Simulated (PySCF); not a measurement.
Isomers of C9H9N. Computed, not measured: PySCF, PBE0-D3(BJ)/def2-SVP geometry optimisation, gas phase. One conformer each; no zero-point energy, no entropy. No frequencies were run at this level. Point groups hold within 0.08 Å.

Task: Order them by energy at this level, lowest first, and give relative energies in kcal/mol.
A. `[CH:1]#[C:2]/[C:3]([C:4]#[N:5])=[CH:6]\[CH2:7][C:8](=[CH2:9])[CH3:10]` with C3–C6–C7–C8 111°, C6–C7–C8–C9 112°
B. `[CH:1]#[C:2][CH2:3][C:4](=[CH2:5])[C:6](=[CH2:7])[CH2:8][C:9]#[N:10]` with C2–C3–C4–C5 99°, C3–C4–C6–C7 -139°, C4–C6–C8–C9 -81°

Result: A (0.0), B (5.4).

```json
{"SMILES": "C#C/C(C#N)=C\\CC(=C)C", "E (Eh)": "-402.23413", "E rel (kcal/mol)": "0.0", "dipole (D)": "4.35", "point group": "C1", "A, B, C (MHz)": "2086, 765.5, 646.6"}
{"SMILES": "C#CCC(=C)C(=C)CC#N", "E (Eh)": "-402.22554", "E rel (kcal/mol)": "5.4", "dipole (D)": "3.63", "point group": "C1", "A, B, C (MHz)": "1435, 1369, 818.6"}
```

Task: How do the relative energies change in single points at KT2/pcSseg-1 (no added dispersion term) on the same geometries?

Result: 
```csv
SMILES,PBE0-D3(BJ)/def2-SVP (kcal/mol),KT2/pcSseg-1 (kcal/mol),shift
C#C/C(C#N)=C\CC(=C)C,0.0,0.0,0.0
C#CCC(=C)C(=C)CC#N,5.4,5.2,-0.2
```

Each column counts from its own lowest isomer. The order is unchanged; the largest shift is 0.2 kcal/mol.

Wall times with 19 atoms in the input: KT2/pcSseg-1 NMR shielding (2 runs), 58 to 63 s each; PBE0-D3(BJ)/def2-SVP geometry optimisation (2 runs), 2.6 to 3 min each. They ran on one thread (processor not recorded). This isn't a like-for-like benchmark.
